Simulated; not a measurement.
Reactions of `C[O][In]([CH3])[O]C`.

Calculated with an electronic-structure code (gas phase, PBE0-D4/def2-TZVP geometries, no zero-point term in ΔE). CCSD(T)/CBS is the MP2 limit (def2-TZVPP, def2-QZVPP) plus CCSD(T) − MP2 in def2-TZVPP, frozen cores. This one scheme is used for every species. Functionals use def2-TZVPP. def2 core potentials past Kr. For In, Zr outer-core shells are correlated without core-valence functions, which leaves a few kJ/mol of doubt a bond. One conformer a species, not always the lowest.

```json
{"reaction": "`C[O][In]([CH3])[O]C` + `OB(O)S` → `COB(O)S` + `C[O][InH][O]C`", "ωB97M-V (eV)": "0.73", "r2SCAN-D4 (eV)": "0.73", "MP2/CBS(def2) (eV)": "0.91", "ωB97X-V (eV)": "0.69", "CCSD(T)/CBS(def2) (eV)": "0.82"}
{"reaction": "`C[O][In]([CH3])[O]C` + `CC(=O)C(C)C` → `C[O][In]([CH3])[CH](C)C` + `COC(C)=O`", "ωB97M-V (eV)": "-0.03", "r2SCAN-D4 (eV)": "-0.09", "MP2/CBS(def2) (eV)": "0.00", "ωB97X-V (eV)": "0.00", "CCSD(T)/CBS(def2) (eV)": "0.03"}
{"reaction": "`C[O][In]([CH3])[O]C` + `CO[SiH3]` → `C[O][InH][O]C` + `CCO[SiH3]`", "ωB97M-V (eV)": "0.13", "r2SCAN-D4 (eV)": "0.13", "MP2/CBS(def2) (eV)": "0.24", "ωB97X-V (eV)": "0.11", "CCSD(T)/CBS(def2) (eV)": "0.19"}
{"reaction": "`C[O][In]([CH3])[O]C` + `F[SiH2]Cl` → `C[O][In]([CH3])[F]` + `CO[SiH2]Cl`", "ωB97M-V (eV)": "-0.18", "r2SCAN-D4 (eV)": "-0.18", "MP2/CBS(def2) (eV)": "-0.12", "ωB97X-V (eV)": "-0.19", "CCSD(T)/CBS(def2) (eV)": "-0.12"}
{"reaction": "`C[O][In]([CH3])[O]C` + `[NH2][Zr]([Cl])([Cl])[Cl]` → `C[NH][Zr]([Cl])([Cl])[Cl]` + `C[O][InH][O]C`", "ωB97M-V (eV)": "0.61", "r2SCAN-D4 (eV)": "0.59", "MP2/CBS(def2) (eV)": "0.70", "ωB97X-V (eV)": "0.57", "CCSD(T)/CBS(def2) (eV)": "0.65"}
```

Largest T1 diagnostic: 0.017, for `C[O][InH][O]C`.

Wall times of runs on species here (5 to 20 atoms): PBE0-D4/def2-TZVPP single point (14 runs), 2.4 to 17 s each on 2 to 4 threads, plus one NVIDIA H100 GPU for 4 of the runs; PBE0-D4/def2-TZVP vibrational analysis (11 runs), 21 s to 5.7 min each on 2 to 4 threads, plus one NVIDIA H100 GPU for 2 of the runs. They ran on various AMD EPYC, Arm Neoverse and Intel Xeon processors (where recorded). Some hosts and some GPUs were shared, and the program was a development build.
